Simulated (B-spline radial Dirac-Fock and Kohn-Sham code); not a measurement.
**Scattering functions of U⁸⁵⁺**

System: uranium as U⁸⁵⁺ in the configuration [He] 2s2 2p3.

Calculated with a radial finite-basis atomic code, using Dirac-Fock densities. f₀ is the Fourier transform of the spherical electron density, S the Waller-Hartree incoherent function, and s = sin θ/λ. The electron scattering factor follows from the Mott-Bethe formula f_e = 0.023934 Å⁻¹·(Z − f₀)/s².

```csv
s (Å⁻¹),f₀,S,f_e (Å)
0,7.000,0.000,–
0.05,7.000,0.000,813.759
0.1,6.999,0.002,203.442
0.15,6.997,0.004,90.420
0.2,6.995,0.007,50.863
0.25,6.992,0.011,32.553
0.3,6.988,0.016,22.607
0.35,6.984,0.021,16.610
0.4,6.980,0.028,12.718
0.45,6.974,0.035,10.049
0.5,6.968,0.044,8.141
0.6,6.954,0.063,5.654
0.7,6.938,0.085,4.155
0.8,6.919,0.111,3.182
0.9,6.897,0.140,2.515
1,6.874,0.172,2.037
1.1,6.847,0.208,1.684
1.2,6.819,0.246,1.416
1.4,6.755,0.331,1.041
1.6,6.683,0.428,0.798
1.8,6.603,0.534,0.631
2,6.514,0.650,0.512
2.5,6.263,0.974,0.328
3,5.977,1.335,0.229
3.5,5.664,1.717,0.169
4,5.334,2.105,0.130
5,4.659,2.855,0.084
6,4.014,3.516,0.058
```

f₀ starts at the number of electrons, 7. The sum of ⟨r²⟩ over the electrons is 0.01740 bohr². For an ion f_e diverges as s goes to zero, because of the net charge.
